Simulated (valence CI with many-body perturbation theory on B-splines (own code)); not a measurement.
## Missing levels of Rg¹⁰⁶⁺

Method: configuration interaction combined with many-body perturbation theory (CI+MBPT): three valence electrons over a frozen Dirac-Fock core [He], radial functions for each j: 11 s, 11 p, 10 d, 8 f, 5 g, 2 h, with the one-electron correlation potential Σ1, the two-electron term Σ2, the three-electron term Σ3, Breit, model QED; selected CI, second order for the rest, scaled by the run's own slope (own B-spline code, finite nucleus).

The last digits are not significant, and no measured levels were compared; by estimate large intervals hold to a few tenths of a per cent, small ones and those within an open d or f shell to about a per cent. The start configuration was taken from a lighter ion of the sequence.

| Level | E (× 10³ cm⁻¹) |
| --- | --- |
| (2s^2 2p1/2) J=1/2 | 0.00 |
| (2s 2p1/2^2) J=1/2 | 4112.3 |
| (2s^2 2p3/2) J=3/2 | ? |
| (2s 2p1/2 2p3/2) J=3/2 [a] | 90358 |
| (2s 2p1/2 2p3/2) J=5/2 | 90638 |
| (2s 2p1/2 2p3/2) J=3/2 [b] | ? |
| (2s 2p1/2 2p3/2) J=1/2 | 91903 |
| (2p1/2^2 2p3/2) J=3/2 | 95982 |
| (2s 2p3/2^2) J=5/2 | 178370 |
| (2s 2p3/2^2) J=1/2 | ? |
| (2s 2p3/2^2) J=3/2 | 180040 |
| (2p1/2 2p3/2^2) J=3/2 | 182890 |
| (2p1/2 2p3/2^2) J=5/2 | ? |
| (2p1/2 2p3/2^2) J=1/2 | 183930 |
| (2s^2 3s) J=1/2 | ? |
| (2s^2 3p1/2) J=1/2 | ? |
| (2s 2p1/2 3s) J=1/2 [a] | 246010 |
| (2s 2p1/2 3s) J=3/2 | 246250 |
| (2s 2p1/2 3s) J=1/2 [b] | 246900 |
| (2s 2p1/2 3p1/2) J=1/2 [a] | 246970 |

Levels are named by their leading jj configuration (3d3/2^4 stands for four electrons in 3d with j = 3/2), which in mixed levels can hold well under half, so a name can repeat and another be missing. Letters in brackets count levels of one name in rising energy.

Task: The levels stand in rising order. What does the calculation give for the missing energies?

Result: (2s^2 2p3/2) J=3/2 87742; (2s 2p1/2 2p3/2) J=3/2 [b] 91853; (2s 2p3/2^2) J=1/2 180010; (2p1/2 2p3/2^2) J=5/2 182980; (2s^2 3s) J=1/2 243560; (2s^2 3p1/2) J=1/2 244770.

Cost: the calculation behind this took 86 s (wall time) on one thread of Arm Neoverse V2. The host was shared with other jobs, which can slow a run.
